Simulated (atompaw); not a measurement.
LDA (PW92) PAW (atompaw) dataset for actinium (Ac), scalar-relativistic all-electron reference.

* Element: Ac
* Generator: atompaw 4.2.0.5
* Type: PAW
* Functional: LDA (PW92)
* Relativity: scalar-relativistic
* Frozen core: [Xe] 4f14 5d10
* Valence charge: 11
* Reference configuration: 6s2 6p6 6d1 7s2 7p0
* Partial waves: 6s (bound): rc 2.00 bohr; 7s (bound): rc 2.80 bohr; 6p (bound): rc 3.00 bohr; 7p (bound, empty): rc 3.00 bohr; 6d (bound): rc 3.00 bohr; 6d channel at 0.15 Ry: rc 3.00 bohr; 5f channel at -0.1 Ry: rc 3.00 bohr; 5f channel at 1.4 Ry: rc 3.00 bohr
* Local potential: troulliermartins scheme with l = 4 at -0.5 Ry, radius 2.45 bohr
* Core correction: smooth core density matched at 2.15 bohr
* Augmentation charge: sinc compensation charge, radius 2.65 bohr; PAW radius 3.00 bohr; waves and projectors: custom polynom2 7 10 vanderbiltortho

All-electron outer shells of the reference configuration (LDA (PW92), scalar-relativistic, ld1.x):

| shell | level (eV) | outermost node (bohr) | outermost maximum (bohr) |
| --- | --- | --- | --- |
| 5d | -80.18 | 0.45 | 0.86 |
| 6s | -40.83 | 0.83 | 1.45 |
| 6p | -20.25 | 0.95 | 1.75 |
| 7s | -4.09 | 1.90 | 3.71 |
| 6d | -2.37 | 1.17 | 2.65 |
| 7p | -1.25 | 2.40 | 5.27 |

(1) Estimate the cutoffs (Ry, on a coarse ladder) from which the occupation-weighted sum of valence levels, in a spherical-Bessel basis at the reference potential, stays within 10 and 1 mRy of its value at 400 Ry.

(2) What does a ghost test show?

(3) Is the overlap operator S = 1 + Σ q|β⟩⟨β| positive definite (Bessel basis up to 400 Ry)?

(4) Which valence shell sets the plane-wave cutoff?

Results:

(1) 18 Ry and 45 Ry.

(2) No extra level below or beside the all-electron valence levels (s, p, d, f tested). The logarithmic derivative shows an extra or strongly shifted pseudo pole above the reference energy (s near 0.34 Ry).

(3) Yes: its lowest eigenvalue is 0.36 (s channel).

(4) 6p: its level needs 21 Ry to come within 1 mRy, against 15 Ry for 6d.

Cost: the atompaw run behind this took 12 s on one thread (processor not recorded).
